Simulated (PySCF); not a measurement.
Isomers of C8H9N.

All values: PBE0/def2-SVPD (PySCF) at GFN2-xTB geometries, gas phase, one conformer each. Core orbitals are frozen in the response; Δα² is half the sum of the squared differences of the principal polarisabilities.

Question: Rank by mean static polarisability, lowest first.
A. `[H]/[N:3]=[C:2](/[CH3:1])[c:4]1[cH:5][cH:6][cH:7][cH:8][cH:9]1` with C1–C2–C4–C5 36°
B. `[CH2:1]=[N:2][c:3]1[cH:4][cH:5][c:6]([CH3:7])[cH:8][cH:9]1` with C1–N2–C3–C4 139°
C. `[CH2:1]=[C:2]1[CH2:3][C@H:4]([CH2:5][C:6]#[N:7])[C:8]1=[CH2:9]` with C3–C4–C5–C6 -175°
D. `[CH3:1][NH:2][c:3]1[cH:4][cH:5][cH:6][c:7]2[c:8]1[CH2:9]2` with C1–N2–C3–C4 163°
E. `[CH:1]#[C:2][C@@H:3]1[CH2:4][CH2:5][CH2:6][C@H:7]1[C:8]#[N:9]` with C2–C3–C4–C5 -146°, C3–C4–C5–C6 41°, C4–C5–C6–C7 -41°, C5–C6–C7–C8 -93°

Answer: E (13.40 Å³), C (14.32 Å³), A (14.63 Å³), D (14.89 Å³), B (15.48 Å³).

Question: Rank by HOMO–LUMO gap, lowest first.
A. `[CH2:1]=[CH:2][CH2:3][c:4]1[cH:5][cH:6][n:7][cH:8][cH:9]1` with C1–C2–C3–C4 -119°, C2–C3–C4–C5 85°
B. `[CH2:1]=[C:2]1[CH2:3][C@H:4]([CH2:5][C:6]#[N:7])[C:8]1=[CH2:9]` with C3–C4–C5–C6 -175°
C. `[CH2:1]=[N:2][c:3]1[cH:4][cH:5][c:6]([CH3:7])[cH:8][cH:9]1` with C1–N2–C3–C4 139°
D. `[CH:1]#[C:2][C@@H:3]1[CH2:4][CH2:5][CH2:6][C@H:7]1[C:8]#[N:9]` with C2–C3–C4–C5 -146°, C3–C4–C5–C6 41°, C4–C5–C6–C7 -41°, C5–C6–C7–C8 -93°
E. `[H]/[N:3]=[C:2](/[CH3:1])[c:4]1[cH:5][cH:6][cH:7][cH:8][cH:9]1` with C1–C2–C4–C5 36°
F. `[CH3:1][NH:2][c:3]1[cH:4][cH:5][cH:6][c:7]2[c:8]1[CH2:9]2` with C1–N2–C3–C4 163°

Answer: C (5.30 eV), B (5.51 eV), F (5.93 eV), E (6.05 eV), A (6.45 eV), D (8.29 eV).

All values together:

```csv
SMILES,μ (D),HOMO (eV),LUMO (eV),α (Å³),Δα (Å³)
C=CCc1ccncc1,2.50,-7.29,-0.84,14.49,7.35
c1ccc(N2CC2)cc1,1.44,-6.05,-0.12,14.65,8.81
CNc1cccc2c1C2,1.82,-5.88,0.05,14.89,8.68
[H]/N=C(/C)c1ccccc1,2.55,-7.22,-1.17,14.63,8.50
C=Nc1ccc(C)cc1,1.51,-6.39,-1.09,15.48,11.62
C=C1C[C@H](CC#N)C1=C,4.00,-6.95,-1.44,14.32,7.80
C#C[C@@H]1CCC[C@H]1C#N,4.03,-8.07,0.22,13.40,4.51
[H]/N=C/c1ccccc1C,2.01,-7.04,-1.45,15.04,9.85
```

Conformers: `[CH2:1]=[CH:2][CH2:3][c:4]1[cH:5][cH:6][n:7][cH:8][cH:9]1` with C1–C2–C3–C4 -119°, C2–C3–C4–C5 85°; `[cH:1]1[cH:2][cH:3][c:4]([N:5]2[CH2:6][CH2:7]2)[cH:8][cH:9]1` with C3–C4–N5–C6 -54°; `[CH3:1][NH:2][c:3]1[cH:4][cH:5][cH:6][c:7]2[c:8]1[CH2:9]2` with C1–N2–C3–C4 163°; `[H]/[N:3]=[C:2](/[CH3:1])[c:4]1[cH:5][cH:6][cH:7][cH:8][cH:9]1` with C1–C2–C4–C5 36°; `[CH2:1]=[N:2][c:3]1[cH:4][cH:5][c:6]([CH3:7])[cH:8][cH:9]1` with C1–N2–C3–C4 139°; `[CH2:1]=[C:2]1[CH2:3][C@H:4]([CH2:5][C:6]#[N:7])[C:8]1=[CH2:9]` with C3–C4–C5–C6 -175°; `[CH:1]#[C:2][C@@H:3]1[CH2:4][CH2:5][CH2:6][C@H:7]1[C:8]#[N:9]` with C2–C3–C4–C5 -146°, C3–C4–C5–C6 41°, C4–C5–C6–C7 -41°, C5–C6–C7–C8 -93°; `[H]/[N:9]=[CH:8]/[c:7]1[c:2]([CH3:1])[cH:3][cH:4][cH:5][cH:6]1` with C6–C7–C8–N9 0°.

Cost: 8 timed runs behind this (TDDFT PBE0/def2-SVPD; inputs of 18 atoms) took 56 s to 2.6 min of wall time each (median 77 s), on one thread of various Arm Neoverse and Intel Xeon processors (where recorded). Some hosts were shared with other jobs.
